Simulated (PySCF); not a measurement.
## Spin-rotation constants: `[CH3][Ga]([CH3])([CH3])<-[NH3]`, C₃H₁₂GaN

Geometry:
```tsv
atom	x (Å)	y (Å)	z (Å)
Ga1	0.001	0.003	-0.384
N2	-0.003	-0.012	1.860
H3	-0.954	0.058	2.210
H4	0.532	0.772	2.222
H5	0.408	-0.872	2.212
C6	2.023	0.006	-0.634
H7	2.297	-0.078	-1.689
H8	2.505	-0.833	-0.120
H9	2.485	0.927	-0.265
C10	-1.011	1.755	-0.623
H11	-1.058	2.050	-1.676
H12	-0.535	2.584	-0.089
H13	-2.047	1.689	-0.273
C14	-1.008	-1.749	-0.643
H15	-1.972	-1.753	-0.124
H16	-0.438	-2.612	-0.285
H17	-1.224	-1.935	-1.699
```

Level of theory: PySCF 2.14.0, GIAO HCTH407/def2-SVP magnetisability, rotational g tensor and spin-rotation constants, non-relativistic, gas phase. Geometry: GFN2-xTB.

The calculation is non-relativistic, which matters for the atoms heavier than Zn.

**Question.** Give the nuclear spin-rotation constants along the inertial axes (H = +C I·J) beside the isotropic shieldings.

**Answer.** Rotational constants 2.5673, 2.5660, 2.4264 GHz. A star marks the isotopologue with that one atom substituted, in its own axes.
| atom | isotope | Caa (kHz) | Cbb (kHz) | Ccc (kHz) | mean (kHz) | σ (ppm) |
| --- | --- | --- | --- | --- | --- | --- |
| Ga1 | 69Ga | 4.084 | 4.082 | 4.328 | 4.165 | 1509.1 |
| N2 | 14N | 0.096 | 0.096 | 0.098 | 0.097 | 237.4 |
| H3 | 1H | -0.162 | -0.162 | -0.258 | -0.194 | 30.4 |
| H4 | 1H | -0.166 | -0.166 | -0.251 | -0.194 | 30.4 |
| H5 | 1H | -0.164 | -0.164 | -0.253 | -0.194 | 30.4 |
| H7 | 1H | -0.278 | -0.277 | 0.009 | -0.182 | 31.9 |
| H8 | 1H | -0.169 | -0.169 | -0.206 | -0.181 | 32.1 |
| H9 | 1H | -0.150 | -0.150 | -0.237 | -0.179 | 32.0 |
| H11 | 1H | -0.278 | -0.278 | 0.010 | -0.182 | 31.9 |
| H12 | 1H | -0.172 | -0.172 | -0.201 | -0.181 | 32.1 |
| H13 | 1H | -0.147 | -0.147 | -0.244 | -0.179 | 32.0 |
| H15 | 1H | -0.167 | -0.167 | -0.210 | -0.181 | 32.1 |
| H16 | 1H | -0.150 | -0.150 | -0.238 | -0.179 | 32.0 |
| H17 | 1H | -0.280 | -0.280 | 0.013 | -0.182 | 31.9 |
| C6 | 13C* | 0.272 | 0.258 | 0.238 | 0.256 | 194.9 |

Where two moments of inertia are equal or nearly so, the constants along those axes are given as their average.
For the geometry as given, no vibrational averaging.

Time and hardware: the PySCF run behind this (17 atoms in its input) took 33 s of wall time on one thread of Intel Xeon 6975P-C, with a peak memory of 0.68 GiB. The host was shared, so the time is rough.
